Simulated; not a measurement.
Reactions of C2H6BClO, SMILES `COBCCl`.

Gas-phase electronic energies from the program, PBE0-D4/def2-TZVP geometries. CBS: MP2 limit from def2 TZ/QZ plus the TZ coupled-cluster correction, frozen cores. This one scheme is used for every species. DFT in def2-TZVPP. For Br outer-core shells are correlated without core-valence functions, which leaves a few kJ/mol of doubt a bond. Scalar relativity is left out up to krypton. One conformer a species, not always the lowest. Close contacts that the SMILES don't draw, and that count in the energies: Cl···B 2.17 Å in `C[SiH2]BCCl`.

```json
{"reaction": "`COBCCl` + `C[CH2][ZnH]` → `CO[BH][ZnH]` + `CCCCl`", "B2PLYP (eV)": "0.36", "CCSD/CBS(def2) (eV)": "0.33", "HF/CBS(def2) (eV)": "0.33", "CCSD(T)/CBS(def2) (eV)": "0.33"}
{"reaction": "`COBCCl` → `BCCl` + `C=O`", "B2PLYP (eV)": "2.62", "CCSD/CBS(def2) (eV)": "2.69", "HF/CBS(def2) (eV)": "2.40", "CCSD(T)/CBS(def2) (eV)": "2.71"}
{"reaction": "`COBCCl` + H₂S → `COBCS` + HCl", "B2PLYP (eV)": "-0.15", "CCSD/CBS(def2) (eV)": "-0.16", "HF/CBS(def2) (eV)": "-0.08", "CCSD(T)/CBS(def2) (eV)": "-0.18"}
{"reaction": "`COBCCl` + `C#CCCS` → `COBCS` + `C#CCCCl`", "B2PLYP (eV)": "-0.08", "CCSD/CBS(def2) (eV)": "-0.06", "HF/CBS(def2) (eV)": "-0.07", "CCSD(T)/CBS(def2) (eV)": "-0.06"}
{"reaction": "`COBCCl` + H₂O → `OBCCl` + CH₃OH", "B2PLYP (eV)": "-0.06", "CCSD/CBS(def2) (eV)": "-0.03", "HF/CBS(def2) (eV)": "-0.05", "CCSD(T)/CBS(def2) (eV)": "-0.02"}
{"reaction": "`COBCCl` + CH₄ → `CBOC` + `CCl`", "B2PLYP (eV)": "0.03", "CCSD/CBS(def2) (eV)": "0.02", "HF/CBS(def2) (eV)": "-0.01", "CCSD(T)/CBS(def2) (eV)": "0.03"}
{"reaction": "`COBCCl` + HBr → `COBBr` + `CCl`", "B2PLYP (eV)": "-0.84", "CCSD/CBS(def2) (eV)": "-0.83", "HF/CBS(def2) (eV)": "-0.87", "CCSD(T)/CBS(def2) (eV)": "-0.83"}
{"reaction": "`COBCCl` + ethylmethylamine → `CCN(C)C` + `OBCCl`", "B2PLYP (eV)": "-0.38", "CCSD/CBS(def2) (eV)": "-0.42", "HF/CBS(def2) (eV)": "-0.21", "CCSD(T)/CBS(def2) (eV)": "-0.45"}
{"reaction": "`COBCCl` + `C[SiH2][Si](F)(F)F` → `C[SiH2]BCCl` + `CO[Si](F)(F)F`", "B2PLYP (eV)": "0.51", "CCSD/CBS(def2) (eV)": "0.41", "HF/CBS(def2) (eV)": "0.49", "CCSD(T)/CBS(def2) (eV)": "0.40"}
{"reaction": "`COBCCl` + H₂O → `COBO` + `CCl`", "B2PLYP (eV)": "-1.40", "CCSD/CBS(def2) (eV)": "-1.32", "HF/CBS(def2) (eV)": "-1.52", "CCSD(T)/CBS(def2) (eV)": "-1.30"}
```

Largest T1 diagnostic: 0.016, for `CO[BH][ZnH]`.

Wall-clock times of runs on species here (2 to 16 atoms): PBE0-D4/def2-TZVPP single point (25 runs), 0.2 to 9 s each on 2 to 4 threads; PBE0-D4/def2-TZVP relaxation (25 runs), 0.6 s to 1.7 min each on 2 to 4 threads, plus one NVIDIA H100 GPU for one of the runs; CCSD(T)/def2-TZVPP single point (23 runs), 0.25 s to 7.6 min each on 2 to 4 threads, plus one NVIDIA H100 GPU for one of the runs; PBE0-D4/def2-TZVP vibrational analysis (21 runs), 0.8 s to 4.8 min each on 2 to 4 threads, plus one NVIDIA H100 GPU for one of the runs. They ran on various AMD EPYC, Arm Neoverse and Intel Xeon processors (where recorded). Some hosts and some GPUs were shared, and the program was a development build.
